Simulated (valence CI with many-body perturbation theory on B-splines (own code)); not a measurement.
**Run record, Cn⁷⁰⁺**

Computed by configuration interaction combined with many-body perturbation theory (CI+MBPT): six valence electrons over a frozen Dirac-Fock core [Kr], a basis of 7 s, 7 p, 8 d, 6 f, 4 g, 1 h functions for each j, with the one-electron correlation potential Σ1 (screened to all orders), the two-electron term Σ2, the three-electron term Σ3, Breit, model QED; selected single and double excitations, second order for the rest, scaled by the run's own slope (own B-spline code, finite nucleus).

Command, and the settings that its task file holds:

```sh
python run_cv.py task.json out
```

```
atom Cn  Z=112  mass_number=285  rms_radius_fm=6.0716
core [Kr]
valence 4d6
avg = 1
basis = M
breit = 1
cap = 60000
capref = 1200
cscale = 1
de = 0.0
dress = 0
eps = 2e-08
extrap = 1
h = 0.27
hh = 1
l2 = 3
lcore = 6
maxit = 60
n2 = 5
natural = 1
nlev = 35
nno = [4, 4, 5, 4, 3, 1]
nroot = 26
nsp = [3, 3, 3, 2, 1, 0]
pt2 = 1
qed = 1
rpa = 1
s1 = 1
s2 = 1
s3 = 1
screen = 1
tol = 2e-05
whole = 1
```

It took 15 min on 1 thread of Intel(R) Xeon(R) Processor @ 2.30GHz, with other jobs on the host.

Log. The first blocks belong to the next ion, which gives the ionisation energy. Fields: 2J, parity (1 odd), roots, reference size, generating configurations, candidates as configurations/state functions, variational space P, stored matrix elements, Davidson steps; e2 is the range of second-order energies in hartree. The first line gives the box (bohr), its intervals, the orbitals and the steps of their self-consistent field. Window is the range of levels sought, series limit the energy at which the first omitted orbital would enter, core excitation an estimate of the first excitation out of the core, left out the lowest levels not solved, and shifts from estimates the range by which levels moved from their first estimate, all in cm⁻¹.

```
rmax 2.1 intervals 55 orbitals 59 references ['4d6', '4d5 4f', '4d4 4f2', '4d5 5s', '4d3 4f3'] scf 4 t 1.1
2J=5 par=0 roots 2 ref 10 generators 3 cand 3466/45082 P 614/5989 nnz 9.1e+06 it 5
2J=5 par=0 roots 2 ref 10 generators 9 cand 10980/364289 P 1895/24821 nnz 1.2e+08 it 5
   second order: generators 13 cand 13598/457255 e2 -0.00019 -0.00011
reference levels 2432, estimated 30, window 2063473 1/cm; series limit 25697949, core excitation 2579342
2J=8 par=0 roots 4 ref 321 generators 9 cand 17664/1566658 P 571/11994 nnz 3.3e+07 it 5
2J=8 par=0 roots 4 ref 321 generators 12 cand 17242/1557432 P 1476/31031 nnz 1.9e+08 it 6
   second order: generators 14 cand 16337/1538395 e2 -0.00311 -0.00155
2J=4 par=0 roots 4 ref 273 generators 10 cand 17755/1207757 P 671/11973 nnz 3.1e+07 it 5
2J=4 par=0 roots 4 ref 273 generators 13 cand 17248/1198525 P 1770/32183 nnz 1.9e+08 it 8
   second order: generators 14 cand 16149/1178315 e2 -0.00201 -0.00105
2J=0 par=0 roots 3 ref 76 generators 10 cand 16864/276343 P 2306/12000 nnz 2.4e+07 it 5
2J=0 par=0 roots 3 ref 76 generators 13 cand 15064/266919 P 3365/20920 nnz 4.7e+07 it 5
   second order: generators 15 cand 14005/257999 e2 -0.00017 -0.00013
2J=6 par=0 roots 4 ref 300 generators 7 cand 13971/1270711 P 444/11971 nnz 3.4e+07 it 5
2J=6 par=0 roots 4 ref 300 generators 10 cand 16108/1449960 P 1131/30281 nnz 1.9e+08 it 7
   second order: generators 11 cand 16201/1440869 e2 -0.00283 -0.00148
2J=2 par=0 roots 3 ref 168 generators 6 cand 13868/681822 P 759/11998 nnz 3.2e+07 it 5
2J=2 par=0 roots 3 ref 168 generators 9 cand 14914/760374 P 2035/31669 nnz 1.8e+08 it 8
   second order: generators 11 cand 15251/763530 e2 -0.00054 -0.00039
2J=10 par=0 roots 2 ref 272 generators 5 cand 13132/1309438 P 492/11957 nnz 3.5e+07 it 4
2J=10 par=0 roots 2 ref 272 generators 9 cand 16010/1492093 P 1226/29561 nnz 1.9e+08 it 5
   second order: generators 9 cand 15276/1474489 e2 -0.00173 -0.00170
2J=12 par=0 roots 2 ref 232 generators 5 cand 13005/1168845 P 622/11971 nnz 3.5e+07 it 4
2J=12 par=0 roots 2 ref 232 generators 9 cand 15776/1322874 P 1554/29768 nnz 1.9e+08 it 5
   second order: generators 9 cand 14844/1305077 e2 -0.00103 -0.00102
left out: unestimated 2985799, estimated 2549814, shifts from estimates -328 to 998
operators 6.1
```

The Davidson iterations converged.

No measured spectrum was set against this ion. As an estimate, large intervals hold to a few tenths of a per cent, small ones and those within an open d or f shell to about a per cent. Among the levels kept, up to 480 cm⁻¹ of a level comes from second order outside the variational space, and about a tenth of that is noise between levels of different J, which matters for small intervals. The list stops below the first excitations out of the core. Only levels of the ground parity were solved; by the run's estimate the other parity begins above the list, which can be wrong where configurations are misplaced. The start configuration was taken from a lighter ion of the sequence.

- Valence energy: -1232.262 hartree
- Ionisation energy: 5234.8 eV
- Reference configurations for the orbitals: 4d6, 4d5 4f, 4d4 4f2, 4d5 5s, 4d3 4f3
- Radial orbitals: 59
- Box radius: 2.103 bohr
- Largest variational space: 32183
- Lowest levels: (4d3/2^4 4d5/2^2) J=4 0, (4d3/2^4 4d5/2^2) J=2 45038, (4d3/2^4 4d5/2^2) J=0 160550, (4d3/2^3 4d5/2^3) J=3 [a] 1211600, (4d3/2^3 4d5/2^3) J=4 [a] 1212800, (4d3/2^3 4d5/2^3) J=1 [a] 1239800, (4d3/2^3 4d5/2^3) J=5 1259500, (4d3/2^3 4d5/2^3) J=6 1262200, (4d3/2^3 4d5/2^3) J=2 [a] 1299100, (4d3/2^3 4d5/2^3) J=3 [b] 1309200, (4d3/2^3 4d5/2^3) J=0 1350300, (4d3/2^3 4d5/2^3) J=1 [b] 1388100, (4d3/2^3 4d5/2^3) J=4 [b] 1390700, (4d3/2^3 4d5/2^3) J=3 [c] 1395100 cm⁻¹

Levels are named by their leading jj configuration (3d3/2^4 stands for four electrons in 3d with j = 3/2), which in mixed levels can hold well under half, so a name can repeat and another be missing. Letters in brackets count levels of one name in rising energy.
